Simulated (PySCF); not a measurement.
Isomers of C8H12O3, from PBE0-D3(BJ)/def2-SVP geometry optimisation, gas phase in PySCF. One conformer each, no zero-point energy, no frequencies.

**Question.** Which is lowest in electronic energy at this level?
A. `[CH3:1][C@@:2]1([O:3][CH:4]=[O:5])[CH2:6][C@@H:7]2[CH2:8][CH2:9][C@H:10]1[O:11]2` with C1–C2–O3–C4 -69°, C2–O3–C4–O5 -3°: A = 1977, B = 1024, C = 898.5 MHz, dipole 2.39 D
B. `[CH2:1]=[C:2]1[C@@H:3]([C:4](=[O:5])[O:6][CH3:7])[CH2:8][C@@H:9]1[O:10][CH3:11]` with C2–C3–C4–O5 85°, C3–C4–O6–C7 176°, C8–C9–O10–C11 79°, C1–C2–C3–C4 92°, C2–C3–C8–C9 -16°, C3–C8–C9–O10 135°, C1–C2–C9–C8 154°: A = 2405, B = 613.0, C = 541.2 MHz, dipole 0.81 D
C. `[CH3:1][O:2][C:3]1=[CH:4][O:5][CH:6]=[C:7]([CH:8]([CH3:9])[CH3:10])[O:11]1` with C1–O2–C3–C4 -127°, C6–C7–C8–C9 -116°: A = 1527, B = 873.7, C = 644.3 MHz, dipole 1.86 D

**Answer.** A. That is `C[C@@]1(OC=O)C[C@@H]2CC[C@H]1O2`, 40.3 kcal/mol below the next.

| SMILES | mapped SMILES | E (Eh) | relative (kcal/mol) | relative (kJ/mol) | dipole (D) |
| --- | --- | --- | --- | --- | --- |
| C[C@@]1(OC=O)C[C@@H]2CC[C@H]1O2 | [CH3:1][C@@:2]1([O:3][CH:4]=[O:5])[CH2:6][C@@H:7]2[CH2:8][CH2:9][C@H:10]1[O:11]2 | -536.77140 | 0.0 | 0.0 | 2.39 |
| C=C1[C@@H](C(=O)OC)C[C@@H]1OC | [CH2:1]=[C:2]1[C@@H:3]([C:4](=[O:5])[O:6][CH3:7])[CH2:8][C@@H:9]1[O:10][CH3:11] | -536.70713 | 40.3 | 168.8 | 0.81 |
| COC1=COC=C(C(C)C)O1 | [CH3:1][O:2][C:3]1=[CH:4][O:5][CH:6]=[C:7]([CH:8]([CH3:9])[CH3:10])[O:11]1 | -536.68928 | 51.5 | 215.6 | 1.86 |

As drawn, the lowest has a C=O bond and a C(=O)–O unit, which the highest lacks; the highest has a C=C bond outside aromatic rings, which the lowest lacks.

Timing: 3 timed runs behind this (PBE0-D3(BJ)/def2-SVP geometry optimisation; inputs of 23 atoms) took 2.4 to 4.9 min of wall time each, on 1 to 2 threads of Intel Xeon Platinum 8488C or Intel Xeon at 2.7 GHz (where recorded). Some hosts were shared with other jobs, which can slow a run.
